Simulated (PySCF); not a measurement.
## Ac(HCOO)3 at several levels of theory

Computed with PySCF 2.14.0 (density fitting, no spin-orbit coupling) at the geometry relaxed with PBE:

```xyz
13
Ac(HCOO)3 (singlet)
Ac    0.0000    0.0000    0.0000
O     2.2853   -0.1481    1.1084
O     2.2853    0.1481   -1.1084
C     2.8984    0.0000    0.0000
H     4.0197    0.0000    0.0000
O    -1.0144    2.0532    1.1084
O    -1.2709    1.9051   -1.1084
C    -1.4492    2.5101    0.0000
H    -2.0099    3.4812    0.0000
O    -1.2709   -1.9051    1.1084
O    -1.0144   -2.0532   -1.1084
C    -1.4492   -2.5101    0.0000
H    -2.0099   -3.4812    0.0000
```

```csv
level,basis,state,HOMO (eV),gap (eV),charge on Ac1 (e),population of f-type functions on Ac1 (core shells left out),dipole about the centre of mass (D),largest force component (eV/Å)
PBE,"Ac Stuttgart RSC 1997 with ECP60, O def2-SVP, C def2-SVP, H def2-SVP",singlet,-7.09,5.33,0.99,0.43,0.00,0.01
BP86,the same,singlet,-7.19,5.36,1.03,0.43,0.00,0.11
B3LYP,the same,singlet,-8.49,7.54,1.15,0.39,0.00,0.67
wB97X,the same,singlet,-11.23,11.35,1.26,0.36,0.00,1.04
PBE,"Ac Stuttgart RSC 1997 with ECP60, O def2-TZVP, C def2-TZVP, H def2-TZVP",singlet,-7.11,5.32,1.50,0.36,0.00,0.33
```

Charges are Mulliken's, which hang on the basis. The relaxation used the grid (50, 194), these runs (75, 302) or, all-electron (x2c bases, spin-free X2C Hamiltonian), (99, 590).

Problem. What does CAM-B3LYP with Ac Stuttgart RSC 1997 with ECP60, O def2-SVP, C def2-SVP, H def2-SVP give here?

Solution. state singlet, HOMO (eV) -10.22, gap (eV) 10.22, charge on Ac1 (e) 1.17, population of f-type functions on Ac1 (core shells left out) 0.38, dipole about the centre of mass (D) 0.00, largest force component (eV/Å) 1.10. Time: 38 s on 4 threads of Arm Neoverse V1, with other jobs on the host, from an already converged density.

In the first row's basis the gap widens with exact exchange: 5.3 to 5.4 eV for PBE, BP86 (none); 7.5 eV for B3LYP (a fixed share); 10.2 to 11.3 eV for CAM-B3LYP, wB97X (rising or full at long range).
